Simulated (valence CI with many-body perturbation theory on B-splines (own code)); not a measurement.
**Basis-set convergence for Db42+**

Calculated by configuration interaction combined with many-body perturbation theory (CI+MBPT): three valence electrons over a frozen Dirac-Fock core [Kr] 4d10 4f14, a basis of 9 s, 9 p, 8 d, 6 f, 3 g, 1 h functions for each j, with the one-electron correlation potential Σ1, the two-electron term Σ2, the three-electron term Σ3, Breit, model QED; selected CI, second order for the rest, scaled by the run's own slope (own B-spline code, finite nucleus).

No measured spectrum was set against this ion. As an estimate, large intervals hold to a few tenths of a per cent, small ones and those within an open d or f shell to about a per cent. The list stops below the first excitations out of the core. The start configuration was taken from a lighter ion of the sequence.

The reference run has the lowest level (5s^2 5p1/2) J=1/2 and an ionisation energy of 1783.91 eV. Its largest variational space holds 4328 state functions.

Levels are named by their leading jj configuration (3d3/2^4 stands for four electrons in 3d with j = 3/2), which in mixed levels can hold well under half, so a name can repeat and another be missing. Letters in brackets count levels of one name in rising energy.

Changed runs:
A. basis 6 s, 6 p, 5 d, 3 f, 1 g
B. basis 5 s, 5 p, 4 d, 2 f

Excitation energies of the reference run in cm⁻¹, and shifts in cm⁻¹:

```tsv
Level	Reference	A	B
(5s 5p1/2^2) J=1/2	778560	+8.2	+49
(5s^2 5p3/2) J=3/2	1422280	-86	-146
(5s 5p1/2 5p3/2) J=3/2 [a]	2111940	-268	-600
(5s 5p1/2 5p3/2) J=5/2	2167850	-123	-177
(5s 5p1/2 5p3/2) J=3/2 [b]	2236600	-8.8	+137
(5s 5p1/2 5p3/2) J=1/2	2242040	-18	+72
Ionisation energy (eV)	1783.91	-0.04	-0.09
```

Cost: 3 timed runs behind this took 57 to 75 s of wall time each, on one thread of Arm Neoverse V2. The hosts were shared with other jobs.
